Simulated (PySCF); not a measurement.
## `[PH3]->[Cu][N]=C=S`: 4 charge schemes on one density

CH₃CuNPS (singlet state).
Structure used (PBE0-D3(BJ)/def2-SVP), in Å, numbered top down from 1:
```xyz
8
CH3CuNPS angstrom
Cu    -0.0101    0.0157   -0.1775
P      0.0062   -0.0308    1.9956
H      0.0715    1.1939    2.7080
H      1.0540   -0.7154    2.6620
H     -1.0918   -0.6128    2.6785
N     -0.0117    0.0439   -1.9926
C      0.0328    0.0217   -3.1799
S      0.0874   -0.0019   -4.7778
```

Density: PBE0/pcSseg-1 (pcSseg-2 on Cu) (PySCF); schemes: Mulliken, IAO, Hirshfeld and ESP-fitted. Isolated species at its PBE0-D3(BJ)/def2-SVP geometry, gas phase.

Task: Give the atomic charges in each scheme.

Result: In e; atoms taken as equivalent share a row and are averaged (×n: the atom named and its like, n in all):

| atom | environment | Mulliken | IAO | Hirshfeld | ESP-fitted |
| --- | --- | --- | --- | --- | --- |
| Cu1 | copper bonded to N and P | +0.391 | +0.583 | +0.262 | +0.269 |
| P2 | phosphorus bonded to Cu and 3 H | -0.053 | +0.099 | +0.168 | -0.012 |
| H3/H4/H5 | hydrogen on P2 | +0.105 | +0.024 | +0.031 | +0.090 |
| N6 | nitrogen bonded to C and Cu | -0.667 | -0.596 | -0.313 | -0.297 |
| C7 | carbon bonded to N and S | +0.196 | +0.042 | +0.029 | +0.017 |
| S8 | sulfur bonded to C | -0.181 | -0.200 | -0.238 | -0.246 |

Mean size of the charges over all atoms: Mulliken 0.225 e, IAO 0.199 e, ESP-fitted 0.139 e, Hirshfeld 0.138 e. Each set sums to the total charge, 0, to within 0.001 e. The Hirshfeld scheme divides the density at each point in proportion to the densities of the neutral, spherically averaged free atoms. The Mulliken scheme counts on each atom the diagonal of the density matrix times the overlap matrix over that atom's basis functions.

Lowest charge. All schemes agree: Mulliken N6 (-0.667); IAO N6 (-0.596); Hirshfeld N6 (-0.313); ESP-fitted N6 (-0.297).

Highest charge. All schemes agree: Mulliken Cu1 (+0.391); IAO Cu1 (+0.583); Hirshfeld Cu1 (+0.262); ESP-fitted Cu1 (+0.269).

Task: How closely do the schemes follow one another over all atoms?

Result: Correlation coefficient and root-mean-square difference: IAO with Hirshfeld 0.93, 0.154 e; Mulliken with IAO 0.93, 0.117 e; Hirshfeld with ESP-fitted 0.91, 0.074 e; Mulliken with ESP-fitted 0.91, 0.154 e; IAO with ESP-fitted 0.91, 0.164 e; Mulliken with Hirshfeld 0.85, 0.173 e.

Task: Sum the charges by element, for elements with more than one atom.

Result: 
```tsv
element	atoms	Mulliken	IAO	Hirshfeld	ESP-fitted
H	3	+0.314	+0.072	+0.092	+0.270
```

The PBE0/pcSseg-1 Cu:pcSseg-2 NMR shielding run behind this (8 atoms in its input) took 30 s of wall time on one thread of Arm Neoverse V1, with a peak memory of 0.98 GiB. The host was shared with other jobs.
